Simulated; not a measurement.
The numbers below are computed, except where a source is named.
The lawrencium ion Lr91+, 12 electrons, occupied as [Ne] 3s2.

Code: a radial shooting solver on a logarithmic mesh with Libxc functionals. Model: scalar-relativistic Kohn-Sham, LDA (Slater exchange, VWN5 correlation), spin-polarised, spherical densities, finite nucleus; Fermi nuclear charge, rms radius 5.95 fm (estimated from 0.836 A^(1/3) + 0.57 fm).

Energy parts (hartree):
total: -24831.5879
kinetic: 33351.0013
electron-nucleus: -59434.6434
Hartree: 1465.7021
exchange-correlation: -213.6479

Orbitals (lengths in bohr, moments of r in powers of bohr; r(max) is where P^2 peaks; r(90%) holds 90 % of the orbital's charge):
orbital  occ.  eigenvalue (hartree)      <r>  r(90%)    r(max)       <r^4>
1s          2             -6009.870  0.01143  0.0215  0.006497   1.043e-07
2s          2             -1451.430  0.04744  0.0745   0.03996  0.00001278
2p          6             -1222.780  0.04564  0.0747   0.03535  0.00001297
3s          2             -588.6667   0.1163   0.170    0.1100   0.0003545

The highest occupied level is 3s at -16018.4 eV. Summed over all electrons, <r^2> = 0.05204 bohr^2, which gives a Langevin (diamagnetic) susceptibility term of -0.0412 x 10^-6 cm^3/mol. For comparison, the ionisation energy in NIST's Atomic Spectra Database is 16000 eV (theoretical). In exact Kohn-Sham theory the highest level is minus the ionisation energy, but local and semilocal functionals leave it too shallow, through self-interaction and a potential that decays too fast; potentials with the right tail come closer. The electron density at the nucleus is 1.768e+07 e/bohr^3 (large components only). The density falls to 0.001 e/bohr^3 at r = 0.36 bohr.

Beside tabulated values, note that scalar-relativistic runs lack spin-orbit coupling.

Run time: the run behind this took 0.13 s (wall time) on one thread (processor not recorded).
